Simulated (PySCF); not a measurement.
Circular dichroism: SMILES C[SiH2][C@H]1CN[Si@@H]1[AsH2], C3H12AsNSi2

Geometry:
```tsv
atom	x (Å)	y (Å)	z (Å)
C1	2.340	1.309	0.607
Si2	1.765	-0.492	0.450
C3	0.184	-0.523	-0.578
C4	-0.541	-1.868	-0.671
N5	-1.892	-1.378	-0.479
Si6	-1.461	0.188	0.113
As7	-2.559	1.901	-1.006
H8	3.228	1.385	1.225
H9	1.570	1.931	1.055
H10	2.580	1.735	-0.363
H11	1.504	-1.048	1.786
H12	2.812	-1.302	-0.193
H13	0.383	-0.141	-1.582
H14	-0.227	-2.556	0.123
H15	-0.428	-2.381	-1.631
H16	-2.621	-2.034	-0.245
H17	-1.392	0.336	1.589
H18	-1.701	2.922	-0.316
H19	-3.554	2.026	0.110
```

Theory: TDDFT wB97X-D/def2-SVPD circular dichroism and optical rotation, one conformer, gas phase (PySCF 2.14.0). Geometry: GFN2-xTB.

The molecule is flexible and this is one conformer; a measurement averages over conformers. The calculation is non-relativistic, which matters for the atoms heavier than Zn.

(1) Assign R or S to each stereocentre.

(2) List the lowest 12 singlet excitations with oscillator and rotatory strengths.

## Answers

(1) C3 R, Si6 R.

(2) Rotatory strengths R in 10⁻⁴⁰ esu² cm², velocity form and length form (origin at the centre of mass); f in length form.
```
state  E (eV)  λ (nm)      f  R (velocity)  R (length)                                    main
    1    5.39     230  0.005         +29.7       +27.5                          HOMO→LUMO 0.94
    2    6.13     202  0.006         +22.5       +22.8      HOMO→LUMO+1 0.47, HOMO→LUMO+2 0.19
    3    6.33     196  0.063         -85.6       -84.4      HOMO−1→LUMO 0.41, HOMO→LUMO+1 0.22
    4    6.60     188  0.037         +29.0       +29.5      HOMO→LUMO+2 0.54, HOMO→LUMO+1 0.17
    5    6.65     186  0.010          -1.7        -0.8      HOMO→LUMO+3 0.51, HOMO−1→LUMO 0.28
    6    6.89     180  0.093         -27.8       -27.7                        HOMO−2→LUMO 0.84
    7    6.95     178  0.119          -7.3        -7.0      HOMO→LUMO+4 0.39, HOMO→LUMO+5 0.11
    8    7.15     173  0.100         -39.5       -40.1  HOMO−1→LUMO+1 0.50, HOMO−2→LUMO+1 0.11
    9    7.31     170  0.238         -14.4       -15.2  HOMO−1→LUMO+3 0.26, HOMO−1→LUMO+2 0.26
   10    7.41     167  0.002         -12.6       -12.5  HOMO−2→LUMO+1 0.52, HOMO−1→LUMO+2 0.12
   11    7.48     166  0.020          -4.9        -7.4  HOMO−1→LUMO+3 0.30, HOMO−1→LUMO+2 0.14
   12    7.60     163  0.004          +3.7        +2.8      HOMO→LUMO+7 0.40, HOMO→LUMO+6 0.26
```

Among the states computed, the strongest CD band (largest |R|) is state 3. The largest dissymmetry factor in size, g = 4R/(D+G), with D and G the electric and magnetic dipole strengths, is -0.059 for state 10 (velocity form, f = 0.002), among bands with |R| over 0.5. The mirror image has the same energies and oscillator strengths and all R with the opposite sign.

The PySCF run behind this (19 atoms in its input) took 3.5 min of wall time on one thread of Intel Xeon Platinum 8375C, with a peak memory of 1.3 GiB. The host was shared with other jobs.
